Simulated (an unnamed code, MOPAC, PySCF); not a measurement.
Two spin states of each member, GeXY, Y = silyl. Isolated molecules, 0 K electronic values unless said otherwise. Strings in code marks are SMILES.

Quantity: adiabatic spin-state energy, in kJ/mol. Coupled cluster starts from unrestricted HF for open shells and from restricted HF for singlets. Semi-empirical values (MOPAC) are differences of heats of formation.

Level 1: frozen-core SC-NEVPT2@CASSCF(2e,2o)/cc-pVTZ // PBE0-D3(BJ)/def2-TZVP (unnamed code)
Level 2: PBE-D3(BJ)/def2-TZVP // PBE0-D3(BJ)/def2-TZVP (PySCF)
Level 3: B3LYP/3-21G // PBE0-D3(BJ)/def2-TZVP (PySCF)
Level 4: AM1 // PBE0-D3(BJ)/def2-TZVP (MOPAC)

```json
[
 {"species": "`C=[CH][Ge][SiH3]`: multiplicity 3 minus multiplicity 1", "level 2": "76.3", "level 3": "95.6", "level 4": "-126.7"},
 {"species": "`[SiH3][Ge][SH]`: multiplicity 3 minus multiplicity 1", "level 2": "123.1", "level 3": "129.4", "level 4": "-92.2"},
 {"species": "`[SiH3][Ge][SiH3]`: multiplicity 3 minus multiplicity 1", "level 2": "52.7", "level 3": "59.9", "level 4": "-161.8"},
 {"species": "`O=[CH][Ge][SiH3]`: multiplicity 3 minus multiplicity 1", "level 2": "57.6", "level 3": "70.8", "level 4": "-158.4"},
 {"species": "`[SiH3][GeH]`: multiplicity 3 minus multiplicity 1", "level 2": "69.2", "level 3": "80.9", "level 4": "-134.9"}
]
```

Problem. What does level 1 give for each?

Solution. 
- `C=[CH][Ge][SiH3]`: multiplicity 3 minus multiplicity 1: 77.1
- `[SiH3][Ge][SH]`: multiplicity 3 minus multiplicity 1: 110.0
- `[SiH3][Ge][SiH3]`: multiplicity 3 minus multiplicity 1: 31.11
- `O=[CH][Ge][SiH3]`: multiplicity 3 minus multiplicity 1: 62.3
- `[SiH3][GeH]`: multiplicity 3 minus multiplicity 1: 53.5
